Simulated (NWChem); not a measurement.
System: C5H5In, singlet; SMILES of its parts [In+].c1cc[cH-]c1

Input file for NWChem:

```
start job
memory heap 200 mb stack 900 mb global 1100 mb
geometry units angstroms noautoz
  In     0.000000     0.000000     0.972486
  C     -1.063461     0.570876    -1.386799
  C     -0.871563    -0.835001    -1.386799
  C      0.524805    -1.086935    -1.386799
  C      1.195911     0.163238    -1.386799
  C      0.214308     1.187822    -1.386799
  H     -2.023600     1.086348    -1.420232
  H     -1.658505    -1.588858    -1.420232
  H      0.998587    -2.068316    -1.420232
  H      2.275666     0.310568    -1.420232
  H      0.407852     2.260258    -1.420232
end
basis spherical
  * library def2-svp
end
ecp
  In library def2-ecp
end
dft
  xc m06-l
  grid xcoarse
  iterations 150
  mulliken
end
task dft gradient
```

Output (shortened):

```
             Northwest Computational Chemistry Package (NWChem) 7.3.0
             --------------------------------------------------------

 C5V symmetry detected

                             Geometry "geometry" -> ""
                             -------------------------

 Output coordinates in angstroms (scale by  1.889725989 to convert to a.u.)

  No.       Tag          Charge          X              Y              Z
 ---- ---------------- ---------- -------------- -------------- --------------
    1 In                  49.0000    -0.00000000     0.00000000     0.98502548
    2 C                    6.0000    -1.20699993     0.00000000    -1.37425952
    3 C                    6.0000    -0.37298349    -1.14792515    -1.37425952
    4 C                    6.0000     0.97648346    -0.70945676    -1.37425952
    5 C                    6.0000     0.97648346     0.70945676    -1.37425952
    6 C                    6.0000    -0.37298349     1.14792515    -1.37425952
    7 H                    1.0000    -2.29676043     0.00000000    -1.40769252
    8 H                    1.0000    -0.70973800    -2.18434897    -1.40769252
    9 H                    1.0000     1.85811822    -1.35000191    -1.40769252
   10 H                    1.0000     1.85811822     1.35000191    -1.40769252
   11 H                    1.0000    -0.70973800     2.18434897    -1.40769252

 Effective nuclear repulsion energy (a.u.)     481.0378507303

      Symmetry information
      --------------------

 Group name             C5v
 Group number             19
 Group order              10
 No. of unique centers     3

                                 NWChem DFT Module
                                 -----------------

 Summary of "ao basis" -> "ao basis" (spherical)
 ------------------------------------------------------------------------------
       Tag                 Description            Shells   Functions and Types
 ---------------- ------------------------------  ------  ---------------------
 In                         def2-svp                10       26   4s4p2d
 C                          def2-svp                 6       14   3s2p1d
 H                          def2-svp                 3        5   2s1p

      Symmetry analysis of basis
      --------------------------

        a1         24
        a2          5
        e1         50
        e2         42

            General Information
            -------------------
          SCF calculation type: DFT
          Wavefunction type:  closed shell.
          No. of atoms     :    11
          No. of electrons :    56
           Alpha electrons :    28
            Beta electrons :    28
          Charge           :     0
          Spin multiplicity:     1
          Use of symmetry is: on ; symmetry adaption is: on
          Maximum number of iterations: 150
          AO basis - number of functions:   121
                     number of shells:    55
          Convergence on energy requested:  1.00D-06
          Convergence on density requested:  1.00D-05
          Convergence on gradient requested:  5.00D-04

              XC Information
              --------------
                        M06-L Method XC Functional
                         M06-L Exchange Functional  1.000
                       M06-L Correlation Potential  1.000

             Grid Information
             ----------------
          Grid used for XC integration:  xcoarse
          Radial quadrature: Mura-Knowles
          Angular quadrature: Lebedev.
          Tag              B.-S. Rad. Rad. Pts. Rad. Cut. Ang. Pts.
          ---              ---------- --------- --------- ---------
          In                  1.55       84           9.0       194
          C                   0.70       21           9.0       194
          H                   0.35       21          11.0       194
          Grid pruning is: on
          Number of quadrature shells:   126
          Spatial weights used:  Erf1

      Superposition of Atomic Density Guess
      -------------------------------------

 Sum of atomic energies:        -408.67074960

      Non-variational initial energy
      ------------------------------

 Total energy =    -383.752589
 1-e energy   =   -1167.868830
 2-e energy   =     493.147933
 HOMO         =      -0.272624
 LUMO         =       0.028631

      Symmetry analysis of molecular orbitals - initial
      -------------------------------------------------

  Numbering of irreducible representations:

     1 a1          2 a2          3 e1          4 e2

  Orbital symmetries:

     1 a1          2 e1          3 e1          4 e2          5 e2
     6 a1          7 a1          8 e1          9 e1         10 a1
    11 e1         12 e1         13 a1         14 e1         15 e1
    16 e2         17 e2         18 e2         19 e2         20 a1
    21 a1         22 e1         23 e1         24 e2         25 e2
    26 a1         27 e1         28 e1         29 e1         30 e1
    31 e2         32 e2         33 a1         34 a1         35 e2
    36 e2         37 e1         38 e1

     ---------------------------------------------
      Total Density - Mulliken Population Analysis
     ---------------------------------------------

    Atom       Charge   Shell Charges
 -----------   ------   -------------------------------------------------------
    1 In  21    20.45   2.60 -0.60  1.07  0.94  3.25  2.74  0.28  0.14  9.72  0.31
    2 C    6     6.21   1.99  0.97  0.35  2.00  0.87  0.04
    3 C    6     6.21   1.99  0.97  0.35  2.00  0.87  0.04
    4 C    6     6.21   1.99  0.97  0.35  2.00  0.87  0.04
    5 C    6     6.21   1.99  0.97  0.35  2.00  0.87  0.04
    6 C    6     6.21   1.99  0.97  0.35  2.00  0.87  0.04
    7 H    1     0.90   0.66  0.21  0.02
    8 H    1     0.90   0.66  0.21  0.02
    9 H    1     0.90   0.66  0.21  0.02
   10 H    1     0.90   0.66  0.21  0.02
   11 H    1     0.90   0.66  0.21  0.02

   convergence    iter        energy       DeltaE   RMS-Dens  Diis-err
 ---------------- ----- ----------------- --------- --------- ---------
 d= 0,ls=0.0,diis     1   -383.6733418774 -6.75D+02  1.10D-02  3.49D-01
 d= 0,ls=0.0,diis     2   -383.5929638863  8.04D-02  8.23D-03  6.87D-01
 d= 0,ls=0.0,diis     3   -383.7109046238 -1.18D-01  3.58D-03  9.33D-02
 d= 0,ls=0.0,diis     4   -383.7250593922 -1.42D-02  1.22D-03  1.09D-03
 d= 0,ls=0.0,diis     5   -383.7017881766  2.33D-02  1.08D-03  1.85D-02
  Resetting Diis
 d= 0,ls=0.0,diis     6   -383.7057421699 -3.95D-03  8.10D-04  1.24D-02
 d= 0,ls=0.0,diis     7   -383.7080668187 -2.32D-03  4.50D-03  9.11D-03
 d= 0,ls=0.0,diis     8   -383.7141924982 -6.13D-03  1.21D-03  3.85D-03
 d= 0,ls=0.0,diis     9   -383.7143291791 -1.37D-04  6.10D-04  3.82D-03
 d= 0,ls=0.0,diis    10   -383.7149439627 -6.15D-04  1.93D-04  2.73D-04
 d= 0,ls=0.0,diis    11   -383.7149794048 -3.54D-05  6.79D-05  1.44D-05
 d= 0,ls=0.0,diis    12   -383.7149824177 -3.01D-06  2.11D-05  2.29D-06
 d= 0,ls=0.0,diis    13   -383.7149828250 -4.07D-07  4.71D-06  3.38D-08

         Total DFT energy =     -383.714982824962
      One electron energy =    -1173.031248122005
           Coulomb energy =      544.228938224162
    Exchange-Corr. energy =      -45.880980583235
 Nuclear repulsion energy =      290.968307656115

 Numeric. integr. density =       55.996573715307

                  Occupations of the irreducible representations
                  ----------------------------------------------

                     irrep           alpha         beta
                     --------     --------     --------
                     a1                8.0          8.0
                     a2                0.0          0.0
                     e1               12.0         12.0
                     e2                8.0          8.0

                       DFT Final Molecular Orbital Analysis
                       ------------------------------------

 Vector   26  Occ=2.000000D+00  E=-2.325814D-01  Symmetry=a1
              MO Center=  1.2D-15,  4.1D-16,  8.9D-01, r^2= 3.6D+00
   Bfn.  Coefficient  Atom+Function         Bfn.  Coefficient  Atom+Function
  ----- ------------  ---------------      ----- ------------  ---------------
     3      0.689668   1 In s                 4      0.462241   1 In s
     1     -0.428516   1 In s                13      0.158287   1 In pz
    32     -0.127600   2 C  pz               46     -0.127600   3 C  pz
    60     -0.127600   4 C  pz               74     -0.127600   5 C  pz
    88     -0.127600   6 C  pz                2      0.102155   1 In s

[...]

                         DFT ENERGY GRADIENTS

    atom               coordinates                        gradient
                 x          y          z           x          y          z
   1 In     -0.000000   0.000000   1.861428   -0.000000  -0.000000   0.005251
   2 C      -2.280899   0.000000  -2.596974    0.001830   0.000000  -0.000881
   3 C      -0.704837  -2.169264  -2.596974    0.000565   0.001740  -0.000881
   4 C       1.845286  -1.340679  -2.596974   -0.001480   0.001076  -0.000881
   5 C       1.845286   1.340679  -2.596974   -0.001480  -0.001076  -0.000881
   6 C      -0.704837   2.169264  -2.596974    0.000565  -0.001740  -0.000881
   7 H      -4.340248   0.000000  -2.660153    0.004662   0.000000  -0.000169
   8 H      -1.341210  -4.127821  -2.660153    0.001441   0.004434  -0.000169
   9 H       3.511334  -2.551134  -2.660153   -0.003772   0.002740  -0.000169
  10 H       3.511334   2.551134  -2.660153   -0.003772  -0.002740  -0.000169
  11 H      -1.341210   4.127821  -2.660153    0.001441  -0.004434  -0.000169
```

Level: M06-L/def2-SVP with def2 effective core potentials on In. Low-valent species are run as closed-shell singlets; no triplet was tried in these runs. All runs use the structure optimised with PBE0/def2-SVP. No frequency run checked for a minimum. def2 effective core potentials on In; no spin-orbit coupling.
